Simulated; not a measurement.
Results of a calculation; reference values are marked as such.
Dispersion coefficients C6 (hartree bohr^6) between ground-configuration atoms and ions, from the Casimir-Polder integral (3/pi) of alpha_A(iw) alpha_B(iw). Code: a radial shooting solver on a logarithmic mesh with Libxc functionals. Model: non-relativistic Kohn-Sham, LDA (Slater exchange, VWN5 correlation), spin-polarised, spherical densities, point nucleus; open shells are filled with parallel spins first (spin-orbit coupling, left out, can overturn this in heavy ions). Response by self-consistent Sternheimer equations with the Hartree and adiabatic LDA kernel. For heavy and open-shell atoms this level of theory can miss by tens of per cent.

| C6 | N | W+ | Nd3+ | Bi | At | Cf+ | Mo |
|---|---|---|---|---|---|---|---|
| N | 27.98 |  |  |  |  |  |  |
| W+ | 95.15 | 348.2 |  |  |  |  |  |
| Nd3+ | 32.64 | 104.6 | 42.24 |  |  |  |  |
| Bi | 134.2 | 489.1 | 145.9 | 689.6 |  |  |  |
| At | 119.8 | 422.6 | 134.3 | 596.8 | 524.2 |  |  |
| Cf+ | 144.8 | 573.3 | 150.8 | 796.2 | 665.1 | 1039 |  |
| Mo | 135.7 | 520.1 | 142.0 | 728.4 | 616.7 | 900.5 | 800.5 |

Static polarisabilities (bohr^3): N ([He] 2s2 2p3) 8.185, W+ ([Xe] 4f14 5d4 6s1) 41.76, Nd3+ ([Xe] 4f3) 6.966, Bi ([Hg] 6p3) 55.25, At ([Hg] 6p5) 41.64, Cf+ ([Rn] 5f10 7s1) 105.7, Mo ([Kr] 4d5 5s1) 77.19. The combination rule 2 Ca Cb / ((alpha_b/alpha_a) Ca + (alpha_a/alpha_b) Cb) gives 92.36 for W+-N, against 95.15 from the integral.

Run times: 7 timed runs behind this took 0.18 to 1.9 s of wall time each (median 1.4 s), on one thread (processor not recorded).
